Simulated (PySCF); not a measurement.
Spectra and structures to be paired. Computed with TDDFT B3LYP/def2-SVPD, vertical, gas phase, core orbitals frozen in the response (PySCF 2.14.0, density-fitted response routines). Geometries: PBE0-D3(BJ)/def2-SVP; one conformer of each isolated species. Triplets are in the Tamm–Dancoff approximation. Atoms past krypton carry core potentials; spin–orbit coupling is left out. Ions are computed without counter-ions or solvent.

A. `C[C+](C)C`
B. `BC#CC=C`
C. `B/C=C\C#C`
D. `c1c(c(cccc1)=O)C`
E. `[H][In]([H])[OH]`

Lowest singlet levels (six at most, fewer where fewer were computed) with oscillator strengths:

1. 374 nm (f 0.000); 277 nm (f 0.369); 217 nm (f 0.002); 208 nm (f 0.000); 203 nm (f 0.038); 192 nm (f 0.008); T1 2.80 eV
2. 240 nm (f 0.003); 226 nm (f 0.012); 216 nm (f 0.006); 203 nm (f 0.036); 184 nm (f 0.150); 178 nm (f 0.010); T1 4.79 eV
3. 215 nm (f 0.002); 214 nm (f 0.001); 202 nm (f 0.003); 174 nm (f 0.217); 173 nm (f 0.220); 148 nm (f 0.003 summed over 2 states); T1 5.25 eV
4. 308 nm (f 0.000); 283 nm (f 0.257); 256 nm (f 0.000); 234 nm (f 0.002); 199 nm (f 0.001); 192 nm (f 0.110); T1 2.72 eV
5. 357 nm (f 0.000); 332 nm (f 0.000); 326 nm (f 0.095); 278 nm (f 0.064); 210 nm (f 0.404); 206 nm (f 0.002); T1 2.42 eV

**Question.** Match each spectrum to its molecule.

**Answer.** 1 = B, 2 = E, 3 = A, 4 = C, 5 = D.
- A: S1 at 5.78 eV, HOMO-1→LUMO (99%); Löwdin shares by element: HOMO (one of a set within 0.03 eV) carbon 68% (atoms not listed hold the other 32%); LUMO carbon 77% (atoms not listed hold the other 23%); HOMO -16.02 and LUMO -8.74 eV.
- B: S1 at 3.32 eV, HOMO→LUMO (67%), HOMO-1→LUMO (32%); Löwdin shares by element: HOMO carbon 70% or more, boron 10% (atoms not listed hold the other 20%); LUMO carbon 49% or more, boron 29% (atoms not listed hold the other 22%); HOMO -7.42 and LUMO -2.77 eV.
- C: S1 at 4.02 eV, HOMO-1→LUMO (99%); Löwdin shares by element: HOMO carbon 87%; LUMO carbon 52% or more, boron 28% (atoms not listed hold the other 20%); HOMO -7.40 and LUMO -2.79 eV; point group Cs, 2 of its 6 listed states under f = 0.0005.
- D: S1 at 3.47 eV, HOMO-1→LUMO (99%); Löwdin shares by element: HOMO carbon 40% or more, oxygen 20% (atoms not listed hold the other 40%); LUMO carbon 66% or more (atoms not listed hold the other 34%); HOMO -6.63 and LUMO -2.44 eV.
- E: S1 at 5.17 eV, HOMO-1→LUMO (99%); Löwdin shares by element: HOMO (one of a set within 0.03 eV) oxygen 86%, hydrogen 7% or more, indium 7%; LUMO indium 71%, hydrogen 18% or more, oxygen 11%; HOMO -8.11 and LUMO -1.85 eV; point group Cs.

Cost: 5 timed runs behind this (TDDFT B3LYP/def2-SVPD; inputs of 5 to 17 atoms) took 17 s to 3.2 min of wall time each (median 62 s), on one thread of Arm Neoverse N1 (where recorded). Some hosts were shared, so the times are rough.
